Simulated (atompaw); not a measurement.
PBEsol PAW (atompaw) dataset for tungsten (W), scalar-relativistic all-electron reference.

The input file (atompaw 4.2.0.5):

```
W 74
GGA-PBESOL scalarrelativistic loggrid 2001 logderivrange -4 5 226
6 6 5 4 0 0
6 1 0
5 2 4
0 0 0
c
c
c
c
c
v
c
c
c
c
v
c
c
v
v
3
3.00 2.40 2.65 1.55
y
3.35
n
y
1.75
n
y
2.55
n
y
2.4
n
custom rrkj vanderbiltortho sinc
4 0 troulliermartins
2.75
3.00
3.00
3.00
2.60
2.60
0.95
0.95
PWSCFOUT
UPFDX 0.0125d0 UPFXMIN -7.d0 UPFZMESH 74.d0
END
```

Command:

```bash
atompaw < W.input > W.log
```

The program printed (summary file):

```
Completed calculations for W (AE)

 Exchange-correlation type: GGA, Perdew-Burke-Ernzerhof modified (PBEsol)

 Radial integration grid is logarithmic
 r0 =   9.2376146E-05 h =   6.8358348E-03   n =      2001 rmax =   8.0000000E+01

 Scalar relativistic calculation

 AEatom converged in  40 iterations
   nz     =  74.00
   delta  =       4.401839842732E-15

 All Electron Orbital energies:
  n  l      occupancy      energy
  1  0      2.0000000E+00 -5.1061409E+03
  2  0      2.0000000E+00 -8.8132707E+02
  3  0      2.0000000E+00 -2.0295870E+02
  4  0      2.0000000E+00 -4.1845828E+01
  5  0      2.0000000E+00 -5.8143267E+00
  6  0      2.0000000E+00 -4.2233549E-01
  2  1      6.0000000E+00 -7.7079195E+02
  3  1      6.0000000E+00 -1.7023225E+02
  4  1      6.0000000E+00 -3.1111192E+01
  5  1      6.0000000E+00 -3.1767309E+00
  6  1      0.0000000E+00 -9.7872870E-02
  3  2      1.0000000E+01 -1.3259231E+02
  4  2      1.0000000E+01 -1.7512287E+01
  5  2      4.0000000E+00 -3.3162951E-01
  4  3      1.4000000E+01 -2.4429680E+00

 Total energy
   Total                    :   -32275.53435874507704

 ---
 Completed calculations for W (SC)

 Exchange-correlation type: GGA, Perdew-Burke-Ernzerhof modified (PBEsol)

 Radial integration grid is logarithmic
 r0 =   9.2376146E-05 h =   6.8358348E-03   n =      2001 rmax =   8.0000000E+01

 Scalar relativistic calculation

 SCatom converged in   4 iterations
   nz     =  74.00
   delta  =       9.323210252015E-17

 Valence Electron Orbital energies:
  n  l      occupancy      energy
   6  0      2.0000000E+00 -4.2233549E-01
   6  1      0.0000000E+00 -9.7872867E-02
   5  2      4.0000000E+00 -3.3162951E-01
   4  3      1.4000000E+01 -2.4429680E+00

 Total energy
   Total                    :   -32275.53435874673596
   Valence                  :     -990.03575692841332

 PAW parameters:
       lmax =            3
         rc =    3.0065594024247702
        irc =         1521
   rc_shape =    2.4158281401668655
    rc_vloc =    2.6584608306728525
    rc_core =    1.5597533994302804
   Vloc: Norm-conserving Troullier-Martins with l= 4;e=   0.0000E+00
   Projector type: RRKJ pseudization + Vanderbilt ortho.
   Sinc^2 compensation charge shape zeroed at   2.4158E+00

 Number of basis functions     8
 No.   n  nodes  l      Energy         Cp coeff         Occ
  1    6    5    0   -0.4223355E+00  0.3586670E+01  0.2000000E+01
  2  999    6    0    0.3350000E+01  0.2024292E+01  0.0000000E+00
  3    6    4    1   -0.9787287E-01  0.9278940E+02  0.0000000E+00
  4  999    5    1    0.1750000E+01  0.5105618E+00  0.0000000E+00
  5    5    2    2   -0.3316295E+00  0.4144394E+01  0.4000000E+01
  6  999    3    2    0.2550000E+01 -0.3406677E+01  0.0000000E+00
  7    4    0    3   -0.2442968E+01 -0.1729915E+00  0.1400000E+02
  8  999    1    3    0.2400000E+01 -0.1006645E+00  0.0000000E+00

 Eigenvalues of overlap operator (in the basis of projectors):
    1        5.66842206E-02
    2        1.24809193E+00
    3        1.59381659E+00
    4        1.73786506E+00
    5        1.39217573E+01
    6        2.53290165E+01
    7        1.16526907E+02
    8        2.03988946E+02

 Orbital leakage outside PAW augmentation regions
   orb  is_core?  %out_of_sphere
   1 0    T           0.00
   2 0    T           0.00
   3 0    T           0.00
   4 0    T           0.00
   5 0    T           0.02
   6 0    F          49.98
   2 1    T           0.00
   3 1    T           0.00
   4 1    T           0.00
   5 1    T           0.23
   6 1    F          83.53
   3 2    T           0.00
   4 2    T           0.00
   5 2    F          14.87
   4 3    F           0.01

 Summary of PAW energies
   Total valence energy     :   -990.03658032265855
   Smooth energy            :    152.33132161642160
   One center               :  -1142.36790193908018
   Smooth kinetic           :    204.33016784112442
   Vloc energy              :    -27.09737499105305
   Smooth exch-corr         :    -29.24366824940765
   One-center xc            :   -606.62667258083263
```

The run took about 15 s on one core of a shared server CPU.
